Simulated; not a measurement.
```yaml
crystal:
  periodic: [false, false, false]
  atoms:
    - {symbol: C, position_ang: [-0.817106, -0.302083, -0.306752]}
    - {symbol: Mo, position_ang: [0.213820, 0.387619, 0.102842]}
    - {symbol: N, position_ang: [0.447082, -0.072628, 1.174962]}
    - {symbol: N, position_ang: [1.070897, 0.069432, -0.716045]}
    - {symbol: Cl, position_ang: [0.024638, 1.968606, 0.142654]}
    - {symbol: H, position_ang: [-0.845325, -0.948818, -0.288032]}
    - {symbol: H, position_ang: [-1.289397, -0.168392, 0.201908]}
    - {symbol: H, position_ang: [-1.154476, -0.099678, -0.858187]}
    - {symbol: H, position_ang: [0.955760, -0.355108, 1.627256]}
    - {symbol: H, position_ang: [1.693140, -0.206953, -0.911246]}
basis:
  gaussian: {orbitals: STO-3G}
hamiltonian: {xc: {name: CAM-B3LYP}}
accuracy: high
scf: {lower_state_search: full}
```

```sh
$ dft run in.yaml --threads 4 --pin off --events-out ev --progress --plain --max-ram 10444MiB
```

Shortened log:

```
Functional definition: CAM-B3LYP
1363 factors; integrals over basis functions are off by at most 4.6e-9 eV
264 factors; integrals over basis functions are off by at most 1.5e-9 eV
mean field evaluation 1: about -123477.4159 eV, gradient 1.7e1 eV
mean field evaluation 2: about -123477.4104 eV, gradient 1.7e1 eV
mean field evaluation 4: about -123478.1227 eV, gradient 3.7e0 eV
mean field evaluation 8: about -123478.1517 eV, gradient 6.0e-2 eV
mean field evaluation 16: about -123478.1517 eV, gradient 1.2e-6 eV
mean field -123478.15169817 eV, -4537.7383784104 hartree, gradient 2.6e-8 eV, S^2 0.000000; 3 other end points of the search recorded, 0 dependent functions left out
reference -123478.15171313 eV, -4537.7383789604 hartree; 42, 42 occupied and 14, 14 virtual orbitals, 1363 factors
Total energy: -123478.15171313 eV, -4537.7383789604 hartree
```

(1) Something in this input is off. What?

Results:

(1) The geometry is squeezed to about two thirds of its size. The calculation finished and met its thresholds. The result belongs to that input, not to the molecule as meant.
